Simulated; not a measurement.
In₂₀ (relaxed from a model of In20 tetrahedron, whose bonding it doesn't keep). Total charge 0; singlet. Geometry PBE-D4/def2-SVP, basis def2-TZVP.

Cartesian coordinates in Å:
```
In 1.924 -4.336 -3.122
In 2.265 -1.365 -3.377
In 1.356 1.594 -3.483
In 1.787 4.630 -2.633
In 2.610 -3.077 -0.309
In 1.885 0.073 -0.781
In 1.357 3.001 0.306
In 2.139 -2.564 2.697
In 2.298 0.693 2.270
In 1.903 -0.930 5.213
In -0.665 -2.245 -2.274
In -0.996 0.782 -1.461
In -0.982 3.727 -1.881
In 0.016 -1.759 0.777
In -0.769 1.072 1.562
In -0.932 -1.150 3.785
In -2.937 -1.402 -0.257
In -3.190 2.511 -0.090
In -3.446 0.168 2.541
In -5.623 0.580 0.518
```

```tsv
run	HOMO (eV)	LUMO (eV)
A	-4.61	-3.37
B	-4.15	-3.75
C	-4.32	-3.82
D	-4.45	-3.37
```

In the def2 sets In takes a core potential; there is no spin–orbit coupling. B3LYP takes the VWN-RPA correlation. Single mean-field runs in def2-TZVP are fitted with def2-universal-jkfit. Another isomer (singlet) lies 0.34 eV lower at PBE0-D4/def2-TZVP; other spin states weren't run for this one.

**Question.** The runs used B3LYP, PBE, PBE0, r2SCAN. Estimate which is which.

**Answer.** A PBE0 (25 % exact exchange); B PBE (0 % exact exchange); C r2SCAN (0 % exact exchange); D B3LYP (20 % exact exchange). Exact exchange lowers occupied and raises empty levels; among semilocal functionals meta-GGAs tend to open the gap a little, and such runs are hard to tell apart. The gap grows from 0.40 eV (PBE) to 1.24 eV (PBE0). The restricted singlet is unstable towards broken spin symmetry in Hartree–Fock (as tested in another run); at PBE0-D4/def2-TZVP, PBE-D4/def2-TZVP, r2SCAN-D4/def2-TZVP, B3LYP-D4/def2-TZVP this wasn't settled.

Wall-clock times with 20 atoms in the input: r2SCAN-D4/def2-TZVP single point, 12 s; PBE-D4/def2-TZVP single point, 12 s; PBE0-D4/def2-TZVP single point, 22 s; B3LYP-D4/def2-TZVP single point, 72 s. They ran on one NVIDIA H100 GPU, with 4 threads of AMD EPYC 7R13. The times give a sense of scale, and aren't a controlled comparison. The hosts and some GPUs were shared, and the program was a development build.
